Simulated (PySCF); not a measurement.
Screening by computed properties: pick the candidate that meets the target.

Species are written as SMILES; each is one conformer at its optimised geometry, gas phase, non-relativistic unless stated; the electronic structure was computed with PySCF and density fitting.

Dipoles, sizes and rotational constants follow the conformer. The torsions of the flexible species, by atom-mapped SMILES:
- `[CH3:1][O:2][C:3](=[O:4])[c:5]1[n:6][cH:7][n:8]([SiH3:9])[n:10]1`: C1–O2–C3–O4 -1°, O2–C3–C5–N6 -4°

The conformers of `C=CC1=CCCCN1C1CC1` and `CO[C@]1(CCl)CC(=O)CCO1` aren't listed.

(1) Wanted: HOMO energy between -9.8 eV and -8 eV (CAM-B3LYP/def2-SVPD) and HOMO–LUMO gap below 9.3 eV (CAM-B3LYP/def2-SVPD), at PBE0-D3(BJ)/def2-SVP geometries. Which candidate meets both?
A. `COC(=O)c1ncn([SiH3])n1`
B. `F[C@@H]1OC[C@@]12CO[C@@H]2F`
C. `C=CC1=CCCCN1C1CC1`
D. `CO[C@]1(CCl)CC(=O)CCO1`

Results:

(1) D. Computed values:
```csv
species,HOMO energy,HOMO–LUMO gap
F[C@@H]1OC[C@@]12CO[C@@H]2F,-10.11 eV,11.18 eV
COC(=O)c1ncn([SiH3])n1,-9.47 eV,9.35 eV
CO[C@]1(CCl)CC(=O)CCO1,-8.81 eV,9.19 eV
C=CC1=CCCCN1C1CC1,-6.51 eV,7.27 eV
```

Time and hardware: 4 timed runs behind this (TDDFT CAM-B3LYP/def2-SVPD; inputs of 15 to 26 atoms) needed 61 s to 10 min of wall time each, on 1 to 2 threads of various AMD EPYC, Arm Neoverse and Intel Xeon processors. The hosts were shared with other jobs, which can slow a run.
